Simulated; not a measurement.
Cm14+, configuration [Xe] 4f14 5d10 5f1 6s1 6p2 (not the ground configuration). Method: scalar-relativistic Kohn-Sham, PBEsol, spin-polarised, spherical densities, finite nucleus; open shells are filled with parallel spins first (spin-orbit coupling, left out, can overturn this in heavy ions); Fermi nuclear charge, rms radius 5.8153 fm; computed with a radial shooting solver on a logarithmic mesh with Libxc functionals.

Normalised radial functions P(r) = r R(r), r in bohr:

| r | 5d down | 6s down |
|---|---|---|
| 0.00092 | 0.0000 | 0.0905 |
| 0.001063 | 0.0000 | 0.0986 |
| 0.001227 | 0.0001 | 0.1071 |
| 0.001406 | 0.0001 | 0.1155 |
| 0.001624 | 0.0001 | 0.1245 |
| 0.001875 | 0.0002 | 0.1335 |
| 0.002165 | 0.0003 | 0.1424 |
| 0.002481 | 0.0004 | 0.1505 |
| 0.002865 | 0.0006 | 0.1582 |
| 0.003309 | 0.0008 | 0.1647 |
| 0.003821 | 0.0012 | 0.1695 |
| 0.004378 | 0.0017 | 0.1718 |
| 0.005056 | 0.0025 | 0.1712 |
| 0.005839 | 0.0036 | 0.1666 |
| 0.006744 | 0.0052 | 0.1571 |
| 0.007726 | 0.0074 | 0.1428 |
| 0.008923 | 0.0107 | 0.1212 |
| 0.01031 | 0.0153 | 0.0922 |
| 0.0119 | 0.0218 | 0.0556 |
| 0.01374 | 0.0310 | 0.0115 |
| 0.01575 | 0.0427 | -0.0359 |
| 0.01819 | 0.0596 | -0.0902 |
| 0.021 | 0.0822 | -0.1450 |
| 0.02426 | 0.1119 | -0.1953 |
| 0.02779 | 0.1477 | -0.2324 |
| 0.03209 | 0.1948 | -0.2536 |
| 0.03706 | 0.2516 | -0.2482 |
| 0.0428 | 0.3170 | -0.2098 |
| 0.04904 | 0.3837 | -0.1405 |
| 0.05664 | 0.4536 | -0.0354 |
| 0.06541 | 0.5131 | 0.0913 |
| 0.07554 | 0.5488 | 0.2186 |
| 0.08654 | 0.5460 | 0.3136 |
| 0.09995 | 0.4887 | 0.3573 |
| 0.1154 | 0.3634 | 0.3172 |
| 0.1333 | 0.1681 | 0.1846 |
| 0.1527 | -0.0686 | -0.0092 |
| 0.1764 | -0.3427 | -0.2401 |
| 0.2037 | -0.5903 | -0.4264 |
| 0.2352 | -0.7498 | -0.4930 |
| 0.2717 | -0.7646 | -0.3917 |
| 0.3113 | -0.6163 | -0.1470 |
| 0.3595 | -0.2936 | 0.2027 |
| 0.4151 | 0.1496 | 0.5278 |
| 0.4794 | 0.6264 | 0.6977 |
| 0.5493 | 1.0165 | 0.6342 |
| 0.6344 | 1.2831 | 0.3216 |
| 0.7326 | 1.3542 | -0.1602 |
| 0.8461 | 1.2387 | -0.6618 |
| 0.9694 | 1.0090 | -1.0138 |
| 1.119 | 0.7151 | -1.1634 |
| 1.293 | 0.4423 | -1.0780 |
| 1.493 | 0.2362 | -0.8326 |
| 1.711 | 0.1122 | -0.5530 |
| 1.976 | 0.0424 | -0.2983 |
| 2.282 | 0.0129 | -0.1313 |
| 2.635 | 0.0031 | -0.0461 |
| 3.019 | 0.0006 | -0.0136 |
| 3.486 | 0.0001 | -0.0028 |
| 4.026 | 0.0000 | -0.0004 |

5d down: eigenvalue -359.93 eV, 2 radial nodes at r = 0.147, 0.397 bohr, <r> = 0.766 bohr, 90 % of the charge inside 1.10 bohr. 6s down (empty): eigenvalue -265.91 eV, 5 radial nodes at r = 0.0142, 0.0591, 0.152, 0.331, 0.700 bohr, <r> = 1.16 bohr, 90 % of the charge inside 1.61 bohr.

The calculation behind this needed 0.32 s of wall time on one thread (processor not recorded).
